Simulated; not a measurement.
Reactions of `CC(Br)[TeH]`.

Program: an electronic-structure code. Geometries: PBE0-D4/def2-TZVP. ΔE: electronic, gas phase. CCSD(T)/CBS is the MP2 limit (def2-TZVPP, def2-QZVPP) plus CCSD(T) − MP2 in def2-TZVPP, frozen cores. This one scheme is used for every species, atoms too. For atomizations the MP2-based limit and the directly extrapolated one differ by several kJ/mol either way, and by 10 to 25 for some Ge, Se and Sn compounds, so smaller differences from it don't rank the levels. DFT in def2-TZVPP. B3LYP here is the variant with VWN-RPA as its local correlation; programs differ in this. Open shells (•) are unrestricted, without spin–orbit coupling. Spin–orbit coupling would lower the free atoms: a little for C; clearly for Br; strongly for Te. Elements past krypton have def2 core potentials. Bonds to Br, Ge, Se, Te are less sure, by a few kJ/mol each and by 10 to 20 or more in all where they break to atoms, as the def2 sets lack core-valence functions. Scalar relativity is left out up to krypton. Each species was taken in one conformer, which may not be the lowest.

| reaction | CCSD(T)/CBS(def2) (kJ/mol) |
| --- | --- |
| `CC(Br)[TeH]` + H₂O → `CC(O)Br` + H₂Te | 32 |
| `CC(Br)[TeH]` + `Cl[CH2][GeH3]` → `ClC[TeH]` + `C[CH]([GeH3])Br` | ? |
| `CC(Br)[TeH]` + H–F → `CC(F)[TeH]` + HBr | 40 |
| `CC(Br)[TeH]` → Br• + 2 C• + 5 H• + Te• | 2952 |
| `CC(Br)[TeH]` + H₂Se → `CC([SeH])[TeH]` + HBr | -11 |
| `CC(Br)[TeH]` + `FC1CO1` → `FC1([TeH])CO1` + `CCBr` | 9 |
| `CC(Br)[TeH]` + propene → `C=C(C)[TeH]` + `CCBr` | ? |
| `CC(Br)[TeH]` + `[SiH3]C1=CCO1` → `[TeH]C1=CCO1` + `CC([SiH3])Br` | 0 |

Question: Fill in the missing values. (An estimate is asked.)

Answer: the program gave: `CC(Br)[TeH]` + `Cl[CH2][GeH3]` → `ClC[TeH]` + `C[CH]([GeH3])Br`: +5.1 kJ/mol; `CC(Br)[TeH]` + propene → `C=C(C)[TeH]` + `CCBr`: -10.7 kJ/mol.

Largest T1 diagnostic: 0.014, for `[SiH3]C1=CCO1`.

Wall times of runs on species here (2 to 11 atoms): PBE0-D4/def2-TZVPP single point (20 runs), 0.15 to 8.5 s each; PBE0-D4/def2-TZVP vibrational analysis (17 runs), 0.8 s to 4.3 min each. They ran on 2 to 4 threads of various AMD EPYC, Arm Neoverse and Intel Xeon processors (where recorded). Some hosts were shared with other jobs. The program was a development build.
